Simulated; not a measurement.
Isolated molecules relaxed with PBE0-D4/def2-TZVP; ΔE leaves out vibrations. CCSD(T)/CBS is the MP2 limit (def2-TZVPP, def2-QZVPP) plus CCSD(T) − MP2 in def2-TZVPP, frozen cores. This one scheme is used for every species. DFT in def2-TZVPP. One conformer a species, not always the lowest. Close contacts that the SMILES don't draw, and that count in the energies: Cl···Al 2.53 Å in `[AlH2][SiH2][SiH2]Cl`.

Reaction (ligand exchange at the Si–C bond): `O=C[SiH2][SiH2][AlH2]` + HCl → `[AlH2][SiH2][SiH2]Cl` + `C=O`

`O=C[SiH2][SiH2][AlH2]`:

Cartesian coordinates in Å:
```
O 0.196 1.296 -3.265
C 0.299 0.264 -2.654
Si -0.656 -0.091 -1.018
Si 0.812 0.187 0.790
Al -0.384 -0.317 2.864
H 1.001 -0.525 -3.018
H -1.821 0.826 -0.932
H -1.124 -1.505 -1.056
H 1.955 -0.740 0.542
H 1.326 1.585 0.720
H -1.139 0.836 3.649
H -0.464 -1.817 3.377
```

HCl:

```xyz
2

Cl    0.400   -0.469    0.170
H    -0.400    0.469   -0.170
```

`[AlH2][SiH2][SiH2]Cl`:

```xyz
10

Al   -0.436   -1.066    1.435
Si   -0.027   -0.890   -1.000
Si    0.389    1.382   -0.653
Cl   -0.049    1.436    1.462
H    -1.941   -1.131    1.932
H     0.776   -1.553    2.335
H    -1.158   -0.995   -1.965
H     1.186   -1.485   -1.625
H     1.783    1.887   -0.716
H    -0.523    2.415   -1.205
```

`C=O`:

Z-matrix (Å, degrees):
```
C
O 1 1.195
H 1 1.109 2 122.0
H 1 1.109 2 122.0 3 -180.0
```

```
         level  ΔE (kJ/mol)
           PBE       -119.1
        r2SCAN       -127.7
          PBE0       -127.7
MP2/def2-QZVPP       -138.0
```

Question: What does CCSD(T)/CBS give? (Best estimate.)

Answer: Computed: -130.9 kJ/mol. The listed levels differ from it by 11.8, 3.2, 3.2, -7.1 kJ/mol.

Largest T1 diagnostic among the species: 0.016.

The D4 term adds −5.6 kJ/mol with B3LYP and −2.5 kJ/mol with PBE0; it sums over pairs of atoms, weighted by their polarisabilities, and B3LYP, whose exchange is more repulsive, gets the larger term. From PBE to PBE0 (25 % exact exchange), in def2-TZVPP and without D4, ΔE moves by −8.6 kJ/mol.

B3LYP here is the variant with VWN-RPA as its local correlation; programs differ in this.

CCSD(T)/CBS has its own doubt, a few kJ/mol and more with outer-core shells, so smaller differences from it don't rank the levels.

Wall times of runs on species here (2 to 12 atoms): PBE0-D4/def2-TZVPP single point (4 runs), 0.2 to 5.5 s each on 2 to 4 threads; CCSD(T)/def2-QZVPP single point (2 runs), 0.95 to 7 s each on 2 threads; PBE0-D4/def2-TZVP vibrational analysis (3 runs), 1.5 s to 3.6 min each on 2 threads; PBE0-D4/def2-TZVP relaxation (4 runs), 0.65 s to 2.9 min each on 2 to 4 threads; MP2/def2-QZVPP single point (2 runs), 30 to 34 s each on 2 to 4 threads; CCSD(T)/def2-TZVPP single point (4 runs), 0.25 s to 6.7 min each on 2 to 4 threads. They ran on Arm Neoverse V1 or Arm Neoverse V2 (where recorded). Some hosts were shared with other jobs. The program was a development build.
